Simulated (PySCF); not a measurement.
NMR parameters of fac-Mo(NH3)3(CO)3

fac-Mo(NH3)3(CO)3, C3H9MoN3O3, point group C1.

Bonds: Mo1-N2, Mo1-C6, Mo1-N8, Mo1-C12, Mo1-N14, Mo1-C18, C6-O7, C12-O13, C18-O19. N2 carries H3, H4, H5; N8 carries H9, H10, H11; N14 carries H15, H16, H17.

GIAO calculations in PySCF 2.14.0 with density-fitted response routines on the PBE0-D3(BJ)/def2-SVP structure: isolated species, scalar relativity only through the core potential, equivalent atoms averaged; basis pcSseg-1 (def2-TZVP on Mo).

Task: Give the isotropic shieldings (ppm) with B3LYP, PBE0.

Result: 
```csv
atoms,environment,B3LYP,PBE0
O7/O13/O19,oxygen bonded to C,-97.0,-93.0
N2/N8/N14,"nitrogen bonded to Mo, 3 H",251.2,256.9
C6/C12/C18,"carbon bonded to Mo, O",-56.2,-50.0
H3/H4/H5/H9/H10/H11/H15/H16/H17,hydrogen on a nitrogen bonded to Mo,30.32,30.24
HOMO–LUMO gap (eV),–,3.47,4.03
```

Task: And the chemical shifts, against references computed in the same way?

Result: 
```tsv
atoms	nucleus, reference	B3LYP	PBE0
O7/O13/O19	¹⁷O, H2O	431.1	427.6
N2/N8/N14	¹⁵N, NH3	12.3	8.8
C6/C12/C18	¹³C, TMS	235.5	234.4
H3/H4/H5/H9/H10/H11/H15/H16/H17	¹H, TMS	1.07	1.02
```

Task: Which part of the shielding of O7/O13/O19 depends on the functional?

Result: Diamagnetic: B3LYP 404, PBE0 403 ppm; paramagnetic: B3LYP -501, PBE0 -496 ppm. The diamagnetic part, set mainly by inner electrons, hardly moves; the paramagnetic part goes with low-lying magnetically allowed excitations and carries the spread.

Mo is described by an effective core potential, so it has no shielding of its own here; spin–orbit effects on the atoms bonded to it, which can be large, are absent, and the values of these neighbours are rough. The averaged H atoms aren't alike in the static structure (σ from 28 to 31 ppm); the average presumes fast exchange among these sites. Unscaled 17O shifts of doubly bonded oxygen tend to come out too high, by tens of ppm or more. Experimental scales use liquid or dissolved standards, which lie at an offset from isolated NH3 (liquid NH3: subtract about 20 ppm) and H2O (liquid H2O: subtract about 36 ppm).

Wall-clock times with 19 atoms in the input: B3LYP/pcSseg-1 Mo:def2-TZVP NMR shielding, 60 s; PBE0/pcSseg-1 Mo:def2-TZVP NMR shielding, 80 s. They ran on one thread of Arm Neoverse V1. The times give a sense of scale, and aren't a controlled comparison. The hosts were shared, so the times are rough.
